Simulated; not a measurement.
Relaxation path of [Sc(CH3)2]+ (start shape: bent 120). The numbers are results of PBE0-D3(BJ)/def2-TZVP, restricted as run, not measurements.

```xyz
9

Sc     0.0000     0.0000    -1.1969
C      2.0959     0.0000     0.0132
H      1.8973     0.0000     1.0849
H      2.6679    -0.8898    -0.2498
H      2.6679     0.8898    -0.2498
C     -2.0959     0.0000     0.0132
H     -2.9248     0.0000    -0.6947
H     -2.1542    -0.8898     0.6400
H     -2.1542     0.8898     0.6400
```
Charge +1, spin multiplicity 1.

Energy above the end point at the optimiser's evaluations (trial steps that it rejected included):

```
evaluation  kcal/mol
----------  --------
1              24.71
2              10.02
3               3.30
4               1.18
5               0.22
6               0.04
7               0.01
8               0.00
9               0.00
10              0.00
```

Distances along the way (Å):

```csv
evaluation,Sc1–C2,Sc1–C6,C2–H4
1,2.42,2.42,1.09
2,2.23,2.23,1.10
4,2.08,2.09,1.10
6,2.08,2.08,1.10
8,2.08,2.08,1.10
10,2.08,2.08,1.10
```

Outcome: the intended bonds are there, in a shape that is bent, 106°; very flat minimum (lowest mode 5i cm⁻¹; its symmetry is not resolved) (Cs).
